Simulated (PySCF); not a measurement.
C5H6OS (charge -1 and doublet state).
Cartesian coordinates in Å at the GFN2-xTB level; atoms count from 1:
```xyz
13
C5H6OS angstrom
O      2.3100    0.2062    0.8868
C      1.7867   -0.4542   -0.3037
C      0.3637   -0.2089   -0.5797
C     -0.7468   -0.8098    0.0400
C     -1.9336   -0.1358   -0.1591
C     -1.7781    1.1301   -0.7180
S     -0.1066    1.3936   -1.2354
H      1.8212    1.0363    0.9392
H      1.9699   -1.5215   -0.1325
H      2.4091   -0.1169   -1.1502
H     -0.6564   -1.7566    0.5563
H     -2.9045   -0.5007    0.1558
H     -2.5391    1.7388   -1.1786
```

The hyperfine couplings belong to this conformer and change with its torsions.

The species is `OC[C-]1[CH]C=CS1` [radical] (charge -1).

Method: UKS B3LYP, pcH-1 on C H O S, non-relativistic, mean-field spin-orbit, GIAO (PySCF). Whether the extra electron is bound in the gas phase wasn't checked; a finite basis holds it in any case. Couplings are sensitive to structure, and on GFN2-xTB geometries they can be far from those on DFT ones, by a factor of two or more for some ions and for spin on atoms past the first row. No stability test was run, so a lower SCF solution isn't excluded.

(1) Where do the isotropic ENDOR lines of C6, C3, C5, C2, C4, H13, H11, H9/H10, H8 and H12 fall at 345.1 mT, to first order?

(2) Which pairs are centred on the nuclear Larmor frequency, and which on half the coupling?

(3) At what field would the lower line of C2 fall to zero frequency?

Answers

(1) For S = 1/2 in fast tumbling each set of equivalent nuclei gives two lines, ν± = |νn ± a/2| to first order, with νn = g_N μN B/h and μN/h = 7.62259 MHz/T.

```csv
nuclei,isotope,g_N,νn (MHz),a_iso (MHz),lower line (MHz),upper line (MHz)
C6,13C,1.4048,3.70,67.66,30.13,37.52
C3,13C,1.4048,3.70,57.96,25.28,32.68
C5,13C,1.4048,3.70,-12.55,2.58,9.97
C2,13C,1.4048,3.70,3.19,2.10,5.29
C4,13C,1.4048,3.70,-2.69,2.35,5.04
H13,1H,5.5857,14.69,-16.85,6.27,23.12
H11,1H,5.5857,14.69,-7.92,10.73,18.66
H9/H10,1H,5.5857,14.69,6.89,11.25,18.14
H8,1H,5.5857,14.69,-3.23,13.08,16.31
H12,1H,5.5857,14.69,-2.16,13.61,15.77
```

The rows for 13C, of low natural abundance, apply to labelled samples.

(2) Centred on νn, since |a| < 2νn: C2, C4, H13, H11, H9/H10, H8 and H12. Centred on |a|/2 and split by 2νn: C6, C3 and C5.

(3) Where νn = |a|/2, that is B = 1.59 MHz/(1.4048 × 7.62259 MHz/T) = 149 mT, as far as first order holds there.

Nuclei that the bonding pattern makes equivalent are averaged, as if the motion that swaps them (rotation, inversion, ring flip) were fast.

On one thread, Arm Neoverse V1 (aarch64), shared host with 32 logical CPUs at a one-minute load of 22, this took 66 s wall (with the writing of density and orbital grids) and 0.88 GiB of memory at its peak.

The SMILES draws the unpaired electron on C4; the largest computed Mulliken spin population is on C6 (0.41 against 0.09).
